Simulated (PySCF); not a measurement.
C₃H₉BO₂ (SMILES CCOB(C)O), singlet, geometry from GFN2-xTB; PBE/6-31G, IEF-PCM(dimethylsulfoxide) run with PySCF.

The PySCF input:
```python
from pyscf import gto, scf, dft, solvent

mol = gto.M(
    atom='''
B     0.01002995    0.89642260    0.11906526
C     0.37978805    2.31985217   -0.50593809
H     0.62390906    3.04072706    0.27188315
H    -0.45332661    2.73116563   -1.07247319
H     1.23244966    2.24990535   -1.17243293
O    -1.03587007    0.72331113    0.98230380
H    -1.52463133    1.51500471    1.19836930
O     0.77934516   -0.15563834   -0.21860818
C     0.54674939   -1.46781915    0.25859872
C    -0.48852136   -2.19303402   -0.59285748
H     1.51067107   -1.98556771    0.21024333
H     0.20842014   -1.42846118    1.29962781
H    -0.17020973   -2.21144190   -1.63230270
H    -0.61114404   -3.21322283   -0.23884930
H    -1.44218532   -1.67559827   -0.52777571
''',
    basis='6-31g',
    verbose=4,
)

mf = dft.RKS(mol)
mf.xc = 'pbe'
mf = mf.PCM()
mf.with_solvent.method = 'IEF-PCM'
mf.with_solvent.eps = 46.826
mf.kernel()
```

### Question
What does PySCF print? Leave out banner, timings and long lists.

### Answer

```
PySCF version 2.14.0

[INPUT] verbose = 4
[INPUT] num. atoms = 15
[INPUT] num. electrons = 48
[INPUT] charge = 0
[INPUT] spin (= nelec alpha-beta = 2S) = 0
[INPUT] symmetry False subgroup None
[INPUT] Mole.unit = angstrom
[INPUT] Symbol           X                Y                Z      unit          X                Y                Z       unit  Magmom
[INPUT]  1 B      0.010029950000   0.896422600000   0.119065260000 AA    0.018953858543   1.693993205871   0.225000732350 Bohr   0.0
[INPUT]  2 C      0.379788050000   2.319852170000  -0.505938090000 AA    0.717695399883   4.383885250778  -0.956084426086 Bohr   0.0
[INPUT]  3 H      0.623909060000   3.040727060000   0.271883150000 AA    1.179017250035   5.746141362954   0.513784691384 Bohr   0.0
[INPUT]  4 H     -0.453326610000   2.731165630000  -1.072473190000 AA   -0.856663137878   5.161155041525  -2.026680605039 Bohr   0.0
[INPUT]  5 H      1.232449660000   2.249905350000  -1.172432930000 AA    2.328992319713   4.251704917694  -2.215577137121 Bohr   0.0
[INPUT]  6 O     -1.035870070000   0.723311130000   0.982303800000 AA   -1.957510732934   1.366859938550   1.856285153120 Bohr   0.0
[INPUT]  7 H     -1.524631330000   1.515004710000   1.198369300000 AA   -2.881135654631   2.862943979326   2.264589773087 Bohr   0.0
[INPUT]  8 O      0.779345160000  -0.155638340000  -0.218608180000 AA    1.472748908905  -0.294113837082  -0.413109588790 Bohr   0.0
[INPUT]  9 C      0.546749390000  -1.467819150000   0.258598720000 AA    1.033206605873  -2.773776193892   0.488680756963 Bohr   0.0
[INPUT] 10 C     -0.488521360000  -2.193034020000  -0.592857480000 AA   -0.923171576400  -4.144233679654  -1.120338268100 Bohr   0.0
[INPUT] 11 H      1.510671070000  -1.985567710000   0.210243330000 AA    2.854754586604  -3.752179173680   0.397302313217 Bohr   0.0
[INPUT] 12 H      0.208420140000  -1.428461180000   1.299627810000 AA    0.393856983444  -2.699400409773   2.455940624768 Bohr   0.0
[INPUT] 13 H     -0.170209730000  -2.211441900000  -1.632302700000 AA   -0.321649773436  -4.179019531388  -3.084605055388 Bohr   0.0
[INPUT] 14 H     -0.611144040000  -3.213222830000  -0.238849300000 AA   -1.154894858260  -6.072111125900  -0.451359762044 Bohr   0.0
[INPUT] 15 H     -1.442185320000  -1.675598270000  -0.527775710000 AA   -2.725335275668  -3.166421825095  -0.997351547098 Bohr   0.0

nuclear repulsion = 238.444970797627
number of shells = 48
number of NR pGTOs = 168
number of NR cGTOs = 72
basis = 6-31g
ecp = {}

******** <class 'pyscf.solvent._attach_solvent.PCMRKS'> ********
method = PCMRKS
initial guess = minao
damping factor = 0
level_shift factor = 0
DIIS = <class 'pyscf.scf.diis.CDIIS'>
diis_start_cycle = 1
diis_space = 8
diis_damp = 0
SCF conv_tol = 1e-09
SCF conv_tol_grad = None
SCF max_cycles = 50
direct_scf = True
direct_scf_tol = 1e-13
XC library pyscf.dft.libxc version 7.1.2
    S. Lehtola, C. Steigemann, M. J. T. Oliveira, and M. A. L. Marques,  SoftwareX 7, 1–5 (2018)
XC functionals = pbe
    J. P. Perdew, K. Burke, and M. Ernzerhof,  Phys. Rev. Lett. 77, 3865 (1996)
    J. P. Perdew, K. Burke, and M. Ernzerhof,  Phys. Rev. Lett. 78, 1396 (1997)
    J. P. Perdew, K. Burke, and M. Ernzerhof,  Phys. Rev. Lett. 77, 3865 (1996)
    J. P. Perdew, K. Burke, and M. Ernzerhof,  Phys. Rev. Lett. 78, 1396 (1997)
radial grids:
    Treutler-Ahlrichs [JCP 102, 346 (1995); DOI:10.1063/1.469408] (M4) radial grids

becke partition: Becke, JCP 88, 2547 (1988); DOI:10.1063/1.454033
pruning grids: <function nwchem_prune>
grids dens level: 3
symmetrized grids: False
atomic radii adjust function: <function treutler_atomic_radii_adjust>
small_rho_cutoff = 0
******** <class 'pyscf.solvent.pcm.PCM'> (In testing) ********

WARN: PCM is an experimental feature. It is still in testing.
Features and APIs may be changed in the future.

lebedev_order = 29 (302 grids per sphere)
eps = 46.826
frozen = False
Set gradient conv threshold to 3.16228e-05
Initial guess from minao.
tot grids = 172840
PCM E_diel = -0.000445069348462296
Solvent Energy = -0.000445069348462296
init E= -295.070658893544
  HOMO = -0.355313837068014  LUMO = -0.0473237207910511  gap/eV = 8.38084
PCM E_diel = -0.0184202446908311
Solvent Energy = -0.0184202446908311
cycle= 1 E= -294.480522910311  delta_E= 0.59  |g|= 0.999  |ddm|= 3.45
  HOMO = -0.0805666575885116  LUMO = 0.101400442996856  gap/eV = 4.95158
PCM E_diel = -0.004011875455178
Solvent Energy = -0.004011875455178
cycle= 2 E= -294.07774048924  delta_E= 0.403  |g|= 1.73  |ddm|= 2.41
  HOMO = -0.241861558357952  LUMO = 0.0387001392858173  gap/eV = 7.63447
PCM E_diel = -0.0106884063068532
Solvent Energy = -0.0106884063068532
cycle= 3 E= -294.681581403548  delta_E= -0.604  |g|= 0.186  |ddm|= 1.64
  HOMO = -0.242433436013268  LUMO = 0.0314101050361593  gap/eV = 7.45166
PCM E_diel = -0.0101908427960338
Solvent Energy = -0.0101908427960338
cycle= 4 E= -294.689391647617  delta_E= -0.00781  |g|= 0.0454  |ddm|= 0.194
  HOMO = -0.243367258140743  LUMO = 0.0300046977830872  gap/eV = 7.43883
PCM E_diel = -0.0103144114331031
Solvent Energy = -0.0103144114331031
cycle= 5 E= -294.68981117102  delta_E= -0.00042  |g|= 0.0192  |ddm|= 0.0481
  HOMO = -0.241940637599638  LUMO = 0.0312238791300807  gap/eV = 7.43319
PCM E_diel = -0.010167133344907
Solvent Energy = -0.010167133344907
cycle= 6 E= -294.689883425651  delta_E= -7.23e-05  |g|= 0.00663  |ddm|= 0.0209
  HOMO = -0.241955730395657  LUMO = 0.0316247960977447  gap/eV = 7.44451
PCM E_diel = -0.0101780177607706
Solvent Energy = -0.0101780177607706
cycle= 7 E= -294.68989213247  delta_E= -8.71e-06  |g|= 0.00116  |ddm|= 0.00592
  HOMO = -0.242090912387776  LUMO = 0.0314662035643445  gap/eV = 7.44387
PCM E_diel = -0.0101881800735304
Solvent Energy = -0.0101881800735304
cycle= 8 E= -294.689892479858  delta_E= -3.47e-07  |g|= 0.000212  |ddm|= 0.00154
  HOMO = -0.242091852029462  LUMO = 0.0314576765793535  gap/eV = 7.44366
PCM E_diel = -0.010187840877032
Solvent Energy = -0.010187840877032
cycle= 9 E= -294.689892489051  delta_E= -9.19e-09  |g|= 8.19e-05  |ddm|= 0.000237
  HOMO = -0.242097178313712  LUMO = 0.0314587359528744  gap/eV = 7.44384
PCM E_diel = -0.0101880763182631
Solvent Energy = -0.0101880763182631
cycle= 10 E= -294.689892490784  delta_E= -1.73e-09  |g|= 5.86e-06  |ddm|= 8.32e-05
  HOMO = -0.242097721627476  LUMO = 0.0314581797737856  gap/eV = 7.44384
PCM E_diel = -0.0101881296425286
Solvent Energy = -0.0101881296425286
cycle= 11 E= -294.689892490793  delta_E= -9.32e-12  |g|= 3.04e-06  |ddm|= 1.13e-05
  HOMO = -0.242097481405133  LUMO = 0.0314584649943579  gap/eV = 7.44384
PCM E_diel = -0.010188101972406
Solvent Energy = -0.010188101972406
Extra cycle  E= -294.689892490791  delta_E= 2.16e-12  |g|= 4.43e-06  |ddm|= 6.73e-06
converged SCF energy = -294.689892490791
```
